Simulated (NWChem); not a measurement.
|  | SMILES | formula | geometry optimised at |
|---|---|---|---|
| A | CB(F)[SeH] | CH4BFSe | PBE0/def2-SVP |
| B | [GeH3][Be][I] | BeGeH3I | PBE0/def2-SVP |
| C | C(=[N][Al]([OH])[CH3])=O | C2H4AlNO2 | PBE0/def2-SVP |
| D | O[Se]O | H2SeO2 | PBE0/def2-SVP |

Problem. Rank by dipole moment, lowest first, as NWChem gives it at MN15/def2-SVP; def2 core potentials past Kr. Flexible species stand in one conformer each, which need not be the lowest.

Solution. B (0.43 D), C (1.49 D), A (1.86 D), D (3.03 D)
